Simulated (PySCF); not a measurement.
# What settings do to a single point of [Gd(NH3)3]3+

The sound run of [Gd(NH3)3]3+ (singlet in the valence; each metal's 4f electrons, 7 of them, lie in its core potential, out of spins and levels) uses PySCF 2.14.0, RKS B3LYP, Gd lcecp-1-SVP with ECP53, N def2-SVP, H def2-SVP; non-relativistic Hamiltonian with scalar-relativistic core potentials where named; density fitting; no spin-orbit coupling, grid (50, 194), threshold 1e-8 Eh and 55 cycles, at the relaxed geometry:

```xyz
13

Gd    0.0000    0.0000   -0.7843
N     2.3163   -0.0014   -0.0043
H     2.5449   -0.6649    0.7615
H     3.0188   -0.2442   -0.7317
H     2.6735    0.9026    0.3620
N    -1.1569    2.0066   -0.0043
H    -0.6966    2.5363    0.7615
H    -1.2980    2.7365   -0.7317
H    -2.1184    1.8641    0.3620
N    -1.1593   -2.0053   -0.0043
H    -1.8482   -1.8715    0.7615
H    -1.7208   -2.4923   -0.7317
H    -0.5551   -2.7666    0.3620
```

There Gd1 has a Mulliken charge of 1.81 e and the dipole about the centre of mass is 2.61 D. Each run below changes one thing and starts from free metal ions and neutral atoms unless it says otherwise; with 55 cycles, smearing, a level shift and second-order steps follow where DIIS fails, and their cycles count. Energy shifts count from the sound run. On f atoms grids over 110 angular points are at least (60, 302).

| change | outcome | cycles | energy shift (eV) | largest force component (eV/Å) | charge on Gd1 (e) | dipole about the centre of mass (D) |
| --- | --- | --- | --- | --- | --- | --- |
| threshold 0.001 | converged | 6 | 0.0000 | 0.02 | 1.81 | 2.61 |
| spin (2S) set to 12, limit 72 cycles | converged | 20 | 65.80 | 10.25 | -0.78 | 8.83 |

One further run converged with energy shift (eV) -5.00, largest force component (eV/Å) 9.33, charge on Gd1 (e) 1.95, dipole about the centre of mass (D) 2.39. Which change was it?
A. grid (10, 14)
B. all coordinates × 1.12
C. start from a density of up to 30 smeared cycles (not counted)

A.

And the other changes listed?


```csv
change,outcome,cycles,energy shift (eV),largest force component (eV/Å),charge on Gd1 (e),dipole about the centre of mass (D)
all coordinates × 1.12,converged,10,2.98,3.22,1.84,2.71
start from a density of up to 30 smeared cycles (not counted),converged,6,0.0000,0.02,1.81,2.61
```

Unsound on purpose, so not properties of the compound: grid (10, 14); spin (2S) set to 12, limit 72 cycles.

Forces carry noise of the integration grid, about 0.01 to 0.03 eV/Å.

A frequency check found unstable modes (3, the lowest at -34 cm⁻¹), so the relaxed geometry is a saddle point, or these are noise. An lcecp potential fixes the number of 4f electrons, so in runs with it no electron can move into or out of that shell.

Run times: 7 timed runs behind this (inputs of 13 atoms) took 3.7 to 97 s of wall time each (median 6 s), on 2 threads of Arm Neoverse V1. The hosts were shared with other jobs.
